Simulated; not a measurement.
Harmonic frequencies (cm⁻¹) at PBE0-D4/def2-TZVP from the program: 25, 158, 217, 309, 336, 339, 395, 480, 486, 568, 589, 650, 668, 679, 714, 767, 798, 938, 981, 1112, 1142, 1433, 1941, 1943, 2161, 2196, 2205, 3079, 3133, 3458.

Each molecule was computed in one conformer, which needn't be the lowest.

(1) Which molecule is it?
A. `CSB[SiH3]`
B. `BC[O][GaH2]`
C. `[SiH3][Ga]1[O]C[O]1`
D. `C#CC[SiH2][GaH2]`

Answers

(1) D.

Wall-clock times of runs on species here: PBE0-D4/def2-TZVP vibrational analysis (4 runs), 72 s to 3.2 min each. They ran on 2 to 4 threads of various AMD EPYC, Arm Neoverse and Intel Xeon processors. Shared hosts; development build.
